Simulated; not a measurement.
H5InO (SMILES O.[InH3]) moved off its minimum; all values from the program, cores frozen in correlated methods. Elements past Kr take the def2 small-core potentials, without spin–orbit coupling.
(charge 0, multiplicity 1)
```xyz
7

In    -0.3543     0.1367    -0.1226
H     -0.8128     0.5142     1.5575
H      0.3414     1.4277    -1.0346
H     -0.9535    -1.2526    -0.8291
O      1.8436    -0.8807     0.3532
H      2.5227    -0.3602    -0.0424
H      1.8536    -1.7863     0.0114
```

Forces at PBE/def2-TZVPP (eV/Å):

```json
[
 {"atom": "In1", "Fx": "0.031", "Fy": "0.767", "Fz": "0.955"},
 {"atom": "H2", "Fx": "0.112", "Fy": "-0.101", "Fz": "-0.379"},
 {"atom": "H3", "Fx": "0.112", "Fy": "0.105", "Fz": "-0.144"},
 {"atom": "H4", "Fx": "-0.277", "Fy": "-0.756", "Fz": "-0.415"},
 {"atom": "O5", "Fx": "-1.382", "Fy": "-0.582", "Fz": "0.971"},
 {"atom": "H6", "Fx": "1.119", "Fy": "0.490", "Fz": "-0.784"},
 {"atom": "H7", "Fx": "0.286", "Fy": "0.077", "Fz": "-0.205"}
]
```

**Question.** Give the forces (eV/Å), the total energy and the dipole at CCSD(T)/def2-TZVPPD.

**Answer.** 
| atom | Fx | Fy | Fz |
|---|---|---|---|
| In1 | 0.116 | 0.805 | 1.097 |
| H2 | 0.053 | -0.064 | -0.218 |
| H3 | 0.200 | 0.272 | -0.282 |
| H4 | -0.387 | -0.999 | -0.553 |
| O5 | -1.208 | -0.676 | 0.633 |
| H6 | 0.861 | 0.181 | -0.611 |
| H7 | 0.365 | 0.480 | -0.066 |
Energy -267.3804 hartree, dipole 3.59 D.
